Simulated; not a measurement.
Computed with an electronic-structure code on PBE0-D4/def2-TZVP structures; ΔE is electronic, products minus reactants. CBS: MP2 limit from def2 TZ/QZ plus the TZ coupled-cluster correction, frozen cores. DFT in def2-TZVPP. One conformer a species, not always the lowest.

Reaction (ligand exchange at the Si–C bond): `O=C([SiH3])S[SiH3]` + `C=NC=N` → `C=N/C=N/[SiH3]` + `O=CS[SiH3]`

Problem. Is it downhill or uphill in electronic energy at CCSD(T)/CBS, and by how much? (Estimate.)

Solution. The program gave: Downhill: ΔE = -47.9 kJ/mol.

Problem. What do these levels give: PBE-D4, PBE0-D4, ωB97X-V, HF/def2-TZVPP, CCSD(T)/def2-TZVPP, SCS-MP2/def2-QZVPP? (Best estimate.)

Solution. The program gave: PBE-D4 -42.7, PBE0-D4 -47.6, ωB97X-V -52.9, HF/def2-TZVPP -65.7, CCSD(T)/def2-TZVPP -47.6, SCS-MP2/def2-QZVPP -54.9 kJ/mol.

Largest T1 diagnostic among the species: 0.017.

In def2-TZVPP, CCSD(T) changes the Hartree–Fock value by +18.1 kJ/mol (the triples alone add +3.4 kJ/mol) and MP2 changes it by +11.7 kJ/mol. From PBE to PBE0 (25 % exact exchange), in def2-TZVPP and without D4, ΔE moves by −4.9 kJ/mol.

Wall-clock times of runs on species here (8 to 11 atoms): PBE-D4/def2-TZVPP single point (4 runs), 2.6 to 3 s each; CCSD(T)/def2-TZVPP single point (4 runs), 31 s to 2.8 min each. They ran on 2 to 4 threads of Arm Neoverse V1 (where recorded). Some hosts were shared, so the times are rough. The program was a development build.
